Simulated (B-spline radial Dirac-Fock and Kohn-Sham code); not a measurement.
# The L3 (2p3/2) hole of lawrencium ions: width and yield against charge

Model: independent-particle radiative and Coulomb Auger rates from relativistic LDA hole-state orbitals, with Dirac-Fock energies. Program: an atomic code on a B-spline grid. Tabulated ground configurations, configuration averages; single configurations, so decays that open only by mixing (as 1s 2s² with 1s 2p² in Be-like ions) are missing and such tiny yields are far too low.

| ion | configuration | radiative (eV) | non-radiative (eV) | yield |
| --- | --- | --- | --- | --- |
| Lr | [Rn] 5f14 7s2 7p1 | 6.05 | 5.23 | 0.536 |
| Lr⁺ | [Rn] 5f14 7s2 | 6.05 | 5.23 | 0.536 |
| Lr²⁺ | [Rn] 5f14 7s1 | 6.05 | 5.23 | 0.536 |
| Lr³⁺ | [Rn] 5f14 | 6.05 | 5.23 | 0.536 |
| Lr⁴⁺ | [Rn] 5f13 | 6.05 | 5.23 | 0.536 |
| Lr⁵⁺ | [Rn] 5f12 | 6.05 | 5.24 | 0.536 |
| Lr⁶⁺ | [Rn] 5f11 | 6.06 | 5.24 | 0.536 |
| Lr⁷⁺ | [Rn] 5f10 | 6.06 | 5.24 | 0.536 |

Values without a named source are computed, but for edge energies of neutral atoms, which are taken from tables.
